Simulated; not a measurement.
The mendelevium ion Md+, configuration [Rn] 5f13 7s1. All-electron calculation, scalar-relativistic Kohn-Sham, PBE, spin-polarised, spherical densities, point nucleus; open shells are filled with parallel spins first (spin-orbit coupling, left out, can overturn this in heavy ions). Program: a radial shooting solver on a logarithmic mesh with Libxc functionals.

Local quantities along the radius. ELF = 1/(1 + alpha^2) is the electron localisation function; alpha = (tau - tau_W)/tau_unif compares the Pauli kinetic energy density with that of the uniform gas (summed over spins); -r V(r) is the screened charge that the Kohn-Sham potential of spin up presents (atomic units); s = |grad rho|/(2 (3 pi^2)^(1/3) rho^(4/3)) is the reduced gradient. tau is taken from the large components.

| r (bohr) | ELF | alpha | -r V(r) | s |
|---|---|---|---|---|
| 0.001286 | 0.999 | 0.02264 | 100.1 | 0.8656 |
| 0.001771 | 0.999 | 0.02951 | 99.68 | 0.7740 |
| 0.002439 | 0.998 | 0.04109 | 99.16 | 0.7173 |
| 0.003332 | 0.996 | 0.06162 | 98.49 | 0.6923 |
| 0.004588 | 0.989 | 0.1041 | 97.57 | 0.6963 |
| 0.006319 | 0.961 | 0.2008 | 96.36 | 0.7269 |
| 0.008632 | 0.844 | 0.4303 | 94.82 | 0.7638 |
| 0.01189 | 0.529 | 0.9439 | 92.77 | 0.7327 |
| 0.01637 | 0.334 | 1.411 | 90.15 | 0.5160 |
| 0.02254 | 0.486 | 1.028 | 86.87 | 0.2995 |
| 0.0308 | 0.721 | 0.6222 | 82.90 | 0.3157 |
| 0.04241 | 0.695 | 0.6628 | 77.90 | 0.4420 |
| 0.05841 | 0.391 | 1.248 | 71.89 | 0.4282 |
| 0.0798 | 0.463 | 1.078 | 65.14 | 0.2047 |
| 0.1099 | 0.700 | 0.6541 | 57.36 | 0.3039 |
| 0.1513 | 0.424 | 1.165 | 48.83 | 0.4300 |
| 0.2084 | 0.462 | 1.079 | 40.02 | 0.1594 |
| 0.2847 | 0.711 | 0.6377 | 31.64 | 0.3309 |
| 0.3921 | 0.371 | 1.302 | 23.80 | 0.5376 |
| 0.54 | 0.495 | 1.010 | 17.06 | 0.2367 |
| 0.7377 | 0.606 | 0.8055 | 11.43 | 0.3936 |
| 1.016 | 0.452 | 1.100 | 7.084 | 0.4913 |
| 1.399 | 0.508 | 0.9833 | 4.355 | 0.6011 |
| 1.927 | 0.394 | 1.241 | 2.819 | 0.9781 |
| 2.632 | 0.158 | 2.308 | 2.068 | 1.464 |
| 3.625 | 0.258 | 1.698 | 1.729 | 1.779 |
| 4.991 | 0.656 | 0.7247 | 1.493 | 3.219 |
| 6.819 | 0.744 | 0.5870 | 1.388 | 8.568 |
| 9.391 | 0.315 | 1.475 | 1.153 | 36.23 |

On this mesh the ELF has minima near r = 0.016, 0.069, 0.18, 0.46, 1.0, 3.1 bohr, which separate the shells, and maxima near 0.036 (0.75), 0.11 (0.70), 0.28 (0.71), 0.63 (0.63), 1.4 (0.51), 5.9 (0.75).

The run behind this took 0.53 s on one thread (processor not recorded).
